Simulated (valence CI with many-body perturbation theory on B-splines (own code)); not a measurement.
Results of a calculation; reference values are marked as such.
**Sensitivity of CI+MBPT for Rh³⁸⁺**

Method: valence CI with perturbative core correlation (CI+MBPT): five valence electrons over a frozen Dirac-Fock core [He], a basis of 6 s, 6 p, 5 d, 3 f, 1 g functions for each j, with the one-electron correlation potential Σ1, the two-electron term Σ2, the three-electron term Σ3, Breit, model QED; selected CI, second order for the rest, scaled by the run's own slope (own B-spline code, finite nucleus).

No measured spectrum was set against this ion. As an estimate, large intervals hold to a few tenths of a per cent, small ones and those within an open d or f shell to about a per cent. Among the levels kept, up to 4700 cm⁻¹ of a level comes from second order outside the variational space, and about a tenth of that is noise between levels of different J, which matters for small intervals.

The reference run has the lowest level (2s^2 2p1/2^2 2p3/2) J=3/2 and an ionisation energy of 5597.82 eV. Its largest variational space holds 12691 state functions.

Levels are named by their leading jj configuration (3d3/2^4 stands for four electrons in 3d with j = 3/2), which in mixed levels can hold well under half, so a name can repeat and another be missing. Letters in brackets count levels of one name in rising energy.

Changed runs:
A. shift of the energy in Σ1 (hartree) 0 → -15.408
B. box radius (bohr) 1.4966 → 1.87
C. size limit of the variational space 10000 → 1500; second order for the rest on → off; scale of Σ2 1 → 0.5
D. Davidson iteration limit 60 → 3 (bad on purpose)

Excitation energies of the reference run in cm⁻¹, and shifts in cm⁻¹:

```
                       Level  Reference       A         B      C     D
  (2s^2 2p1/2 2p3/2^2) J=3/2    1105370    -4.6      -1.1   -284     0
  (2s^2 2p1/2 2p3/2^2) J=5/2    1243060    -4.7      -1.0   +197     0
  (2s^2 2p1/2 2p3/2^2) J=1/2    1431770    -4.7      -1.1  -1280  +0.3
  (2s 2p1/2^2 2p3/2^2) J=5/2    2475340     +10      -1.4  +3682     0
        (2s^2 2p3/2^3) J=3/2    2543170    -9.1      -2.2   -255     0
  (2s 2p1/2^2 2p3/2^2) J=1/2    2895960    +9.3      -1.4  -2205     0
  (2s 2p1/2^2 2p3/2^2) J=3/2    2905720    +9.3      -1.4  +3943     0
(2s 2p1/2 2p3/2^3) J=3/2 [a]    3737640    +5.3      -2.4  +2319     0
    (2s 2p1/2 2p3/2^3) J=5/2    3947280    +5.1      -2.4  +4827  +0.2
    (2s 2p1/2 2p3/2^3) J=1/2    4160350    +5.0      -2.4  -1206     0
(2s 2p1/2 2p3/2^3) J=3/2 [b]    4256810    +5.1      -2.4  +5035     0
          (2s 2p3/2^4) J=1/2    5412050    +0.5      -3.4  -1424     0
      Ionisation energy (eV)    5597.82  -0.004  -0.00029  -1.18     0
```

Run D: The Davidson iterations stopped at their limit.

Cost: 5 timed runs behind this (1 unconverged or failed) lasted 4.3 to 18 s of wall time each (median 17 s), on one thread of Intel Xeon Platinum 8488C (Sapphire Rapids). The hosts were shared, so the times are rough.
